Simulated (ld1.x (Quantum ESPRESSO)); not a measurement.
astatine (At), TM semilocal: configuration errors across variants

At (Z = 85), norm-conserving Troullier–Martins (semilocal form), made with ld1.x (Quantum ESPRESSO) 7.5 (BP86, scalar-relativistic). Core [Xe] 4f14 5d10, reference 6s1 6p6. Waves: 6p (bound): rc 2.00 bohr; 6s (bound): rc 1.50 bohr. Local part: the s channel. Core correction: a·sin(br)/r model core inside 0.90 bohr.

All-electron excitation energies from the reference (eV): (1) 6s2 6p5 -12.891; (2) 6s2 6p4 -2.275; (3) 6s2 6p3 16.580; (4) 6s2 6p5.3 -14.604; (5) 6s2 6p2 44.383; (6) 6s2 6p1 81.690; (7) 6s1 6p5 11.282.

A semilocal file is local in each channel, so a ghost entry of none says nothing of the separable form that plane-wave codes build from it.

Tests that are not counted but printed errors over 1 eV. “wave 6p (bound): rc 2.00 bohr becomes 6p (bound): rc 1.36 bohr”: all (the test run did not reproduce the reference configuration, from which every error is measured).

A true bound ghost makes a file unfit for plane-wave use even where its test errors are small: the radial tests pick states by their node count and pass the ghost by. Where a test does run into it, the solver fails or the error is huge.

Errors AE − PS in meV (a dash: test not solved or not reliable):

| change | (1) | (2) | (3) | (4) | (5) | (6) | (7) | bound ghosts |
| --- | --- | --- | --- | --- | --- | --- | --- | --- |
| base | -24 | -25 | -35 | -23 | -79 | -195 | -7.2 | none |
| wave 6p (bound): rc 2.00 bohr becomes 6p (bound): rc 1.36 bohr | – | – | – | – | – | – | – | p |
| wave 6p (bound): rc 2.00 bohr becomes 6p (bound): rc 1.96 bohr | -24 | -25 | -35 | -23 | -79 | -195 | -7.2 | none |
| wave 6p (bound): rc 2.00 bohr becomes 6p (bound): rc 2.36 bohr | -24 | -26 | -37 | -24 | -82 | -199 | -7.3 | none |
| wave 6p (bound): rc 2.00 bohr becomes 6p (bound): rc 2.54 bohr | -19 | -21 | -33 | -19 | -80 | -212 | -6.6 | none |
| wave 6p (bound): rc 2.00 bohr becomes 6p (bound): rc 3.02 bohr | +0.7 | -6.3 | -25 | +3.5 | -103 | -334 | -2.7 | none |

Q: Give the same row for: wave 6p (bound): rc 2.00 bohr becomes 6p (bound): rc 1.58 bohr.

A: -6.6, -12, -11, -3.6, -27, -140, +1.2; bound ghosts: none.

Run times: 7 timed runs behind this took 1.8 to 2.7 s of wall time each (median 1.9 s), on one thread (processor not recorded).
